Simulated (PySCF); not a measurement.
C2H6BrClGaN, singlet, at a GFN2-xTB geometry (such geometries of metal compounds can be far from the true shape), atoms displaced at random by about 0.03 Å a coordinate.

PySCF was given this input:
```python
from pyscf import gto, scf, dft

mol = gto.M(
    atom='''
Ga   -0.02341093   -0.44739399   -0.04053597
Cl   -0.43859935   -2.22506038   -0.97883937
Br   -0.50877035    1.57167749   -1.13137904
N     0.86243947   -0.20454334    1.62141715
C     1.05273837   -1.42689699    2.42399404
C     0.93609449    1.02664453    2.34330566
H     2.11769295   -1.37744684    2.79461867
H     0.48720885   -1.49098150    3.30547681
H     0.95012776   -2.28602175    1.84851040
H     0.27304141    0.96278640    3.22622356
H     1.98785365    1.13712818    2.68186516
H     0.64779657    1.87355992    1.68926479
''',
    basis='sto-3g',
    verbose=4,
)

mf = dft.RKS(mol)
mf.xc = 'b3lyp'
mf.kernel()
g = mf.nuc_grad_method()
grad = g.kernel()
```

### Question
What nuclear repulsion energy does B3LYP/STO-3G, gradient (PySCF) give?

### Answer
865.3775 Eh

### Question
Estimate the total energy that B3LYP/STO-3G, gradient returns for this input.

### Answer
-5036.4270 Eh

### Question
Predict the number of basis functions from B3LYP/STO-3G, gradient.

### Answer
66

### Question
Give the HOMO-LUMO gap at the level B3LYP/STO-3G, gradient.

### Answer
3.60 eV

### Question
Predict the dipole moment from B3LYP/STO-3G, gradient.

### Answer
3.30 D

### Question
What HOMO energy does B3LYP/STO-3G, gradient give?

### Answer
-2.83 eV

### Question
Roughly what does it cost on one core?

### Answer
very roughly 50 core-seconds.
